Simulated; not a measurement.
Problem. The mean radii <r> (bohr) of the occupied orbitals of an atom or ion are listed with their occupations. Method: scalar-relativistic Kohn-Sham, PBEsol, spin-polarised, spherical densities, finite nucleus; Fermi nuclear charge, rms radius of each element as measured or else 0.836 A^(1/3) + 0.57 fm; computed with a radial shooting solver on a logarithmic mesh with Libxc functionals.

| orbital | occ. | <r> |
|---|---|---|
| 1s | 2 | 0.01200 |
| 2s | 2 | 0.05031 |
| 2p | 6 | 0.04809 |
| 3s | 2 | 0.1299 |
| 3p | 6 | 0.1360 |
| 3d | 10 | 0.1242 |
| 4s | 2 | 0.2762 |
| 4p | 6 | 0.2994 |
| 4d | 10 | 0.3062 |
| 4f | 14 | 0.2907 |

Name the element and its charge. Open shells, if any, are filled with parallel spins first.

Solution. Z = 100, fermium, charge +40: Fm40+ in [Kr] 4d10 4f14. The 1s radius gives Z: for a bare nucleus <r> = (2 gamma + 1)/(2Z) with gamma = sqrt(1 - (Z/c)^2), 0.01184 bohr for Z = 100, and screening makes it slightly larger (0.01200 here). The occupations add up to 60, and the charge is Z minus that.

Cost: the calculation behind this took 0.19 s (wall time) on one thread (processor not recorded).
